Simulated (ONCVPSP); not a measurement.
What one change does to a pseudopotential (nobelium (No), ONCV)

* Element: nobelium
* Generator: ONCVPSP 4.0.1
* Type: optimised norm-conserving Vanderbilt (ONCV)
* Functional: PBE
* Relativity: scalar-relativistic
* Frozen core: [Xe] 4f14 5d10
* Valence charge: 24
* Reference configuration: 5f14 6s2 6p6 7s0.5 (charge +1.5)
* Partial waves: 6s+7s: rc 1.70 bohr, ncon 4, nbas 7, qcut 5.8 1/bohr, 2 projectors; 6p: rc 2.35 bohr, ncon 3, nbas 7, qcut 5.7 1/bohr, 2 projectors, debl 1 Ha; d scattering state at 0.46 Ha: rc 2.00 bohr, ncon 4, nbas 9, qcut 4.3 1/bohr, 2 projectors, debl 1.9 Ha; 5f: rc 0.95 bohr, ncon 4, nbas 7, qcut 13.5 1/bohr, 1 projector
* Local potential: polynomial inside 0.95 bohr (lpopt 5, dvloc0 0 Ha)
* Core correction: Teter function, fcfact 2.25, rcfact 1.7

In the p channel the program set the typed energies aside and used -1.345, 0.250 Ha. In the d channel the program set the typed energies aside and used 0.050, 1.950 Ha.

Change: core correction Teter function, fcfact 2.25, rcfact 1.86.

Cutoffs: the cutoffs (Ha) at which the residual kinetic energy of the hardest occupied pseudo-wave falls to 1 and 0.1 mHa per electron; they do not see the model core or the augmentation charge, which bear on the density cutoff. Errors are all-electron minus pseudo energies relative to the spin-unpolarised reference configuration.

**Question.** What does the change do?

**Answer.** The potential gets neither clearly harder nor softer (91 Ha and 202 Ha → 91 Ha and 202 Ha); both files keep a bound ghost (p, s); of the 4 tests that both files solve, the error grows in 1 and shrinks in 3 by more than 15 % and 0.3 meV (median size 4.7 → 4.3 meV). A model core, the more so a compact one, raises the density cutoff, which this test does not measure.

```csv
quantity,base,changed
"cutoff, loose",91 Ha,91 Ha
"cutoff, tight",202 Ha,202 Ha
bound ghosts,"s, p","s, p"
GHOST(+) flags under 300 eV,d at 62.6 eV,d at 62.6 eV
"error for 5f14 6s2 6p6 7s2, meV [ΔE -12.55 eV]",+8.6,+5.2
"error for 5f14 6s2 6p6 7s1, meV [ΔE -5.67 eV]",+4.0,+3.3
"error for 5f14 6s2 6p6 7s0, meV [ΔE 7.27 eV]",-5.3,-6.4
"error for 5f14 6s2 6p6 6d1 7s1, meV [ΔE -8.69 eV]",+2.7,-0.3
s: phases at 1.73 bohr within 0.05 rad from the reference energy up to (Ha; the scan ends near 5),to the end of the scan,to the end of the scan
p: phases at 2.38 bohr within 0.05 rad from the reference energy up to (Ha; the scan ends near 5),4.9,4.9
d: phases at 2.03 bohr within 0.05 rad from the reference energy up to (Ha; the scan ends near 5),4.1,4.1
f: phases at 0.97 bohr within 0.05 rad from the reference energy up to (Ha; the scan ends near 5),to the end of the scan,to the end of the scan
"rms error of d²Exc/dni dnj with the model core, mHa",1.74,2.44
```

 A true bound ghost makes a file unfit for plane-wave use even where its test errors are small: the radial tests pick states by their node count and pass the ghost by.

Run times: of two timed runs behind this, the shorter needed 5.6 s of wall time and the longer 5.8 s, on one thread (processor not recorded).
